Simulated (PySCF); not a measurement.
**Electron correlation in Ge²⁺ (germanium, charge +2)**

[Ar] 3d10 4s1 4p1, high-spin 3P determinant (an excited configuration). Computed with PySCF 2.14 in cc-pVQZ-DK (7s6p4d2f1g, 68 functions), with the spin-free X2C one-electron Hamiltonian (Gaussian nucleus). Frozen: [Ar] 3d10; 2 electrons correlated.

With two correlated electrons CCSD is exact within the correlated space (frozen core and kept virtual orbitals).

```
level  correlation energy (mhartree)
 CCSD                          -4.07
```

Diagnostics: T1 = 0.0023, D1 = 0.0041, largest double amplitude 0.032.

Cost of the coupled-cluster step: 2.6 s of wall time on 1 thread of Neoverse-N1 (shared host), for 2 correlated electrons.
